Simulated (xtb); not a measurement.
hydrogen bromide (HBr), singlet, at a GFN2-xTB geometry.

The xtb input:
```
$ xtb mol.xyz --gfn 2 --alpb ch2cl2 --json

# file mol.xyz
2

Br    -0.00000000    -0.00000000    -0.03893503
H      0.00000000     0.00000000     1.36272591
```

Q: What does this run give for the partial charges in atom order, HOMO-LUMO gap, dipole moment, total energy?

A: 
```yaml
partial_charges_in_atom_order: Br1 -0.31, H2 0.31
HOMO-LUMO gap: 7.21 eV
dipole_moment: 2.58 D
total_energy: -4.5922 Eh
```
